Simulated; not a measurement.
Values are calculated unless marked as measured or tabulated.
Initial-state core-level shifts of neutral americium when its valence configuration changes from [Rn] 5f7 7s2. Code: a radial shooting solver on a logarithmic mesh with Libxc functionals. Model: scalar-relativistic Kohn-Sham, BLYP, spin-polarised, spherical densities, point nucleus; open shells are filled with parallel spins first (spin-orbit coupling, left out, can overturn this in heavy ions). Shifts are changes of the shell-averaged eigenvalues in eV (positive: less bound).

| valence | 2s | 3p | 5p | 5d |
|---|---|---|---|---|
| 5f6 7s2 7p1 | -7.467 | -7.727 | -7.542 | -7.355 |
| 5f6.5 6d0.5 7s2 | -2.362 | -2.499 | -2.414 | -2.319 |
| 5f7 6d0.5 7s1.5 | +0.310 | +0.295 | +0.312 | +0.326 |
| 5f6 7p3 | -10.050 | -10.300 | -10.117 | -9.929 |
| 5f6 6d1 7s2 | -4.802 | -5.096 | -4.894 | -4.684 |
| 5f7 7p2 | -2.863 | -2.844 | -2.859 | -2.868 |

Time and hardware: 7 timed runs behind this needed 0.33 to 0.37 s of wall time each (median 0.37 s), on one thread (processor not recorded).
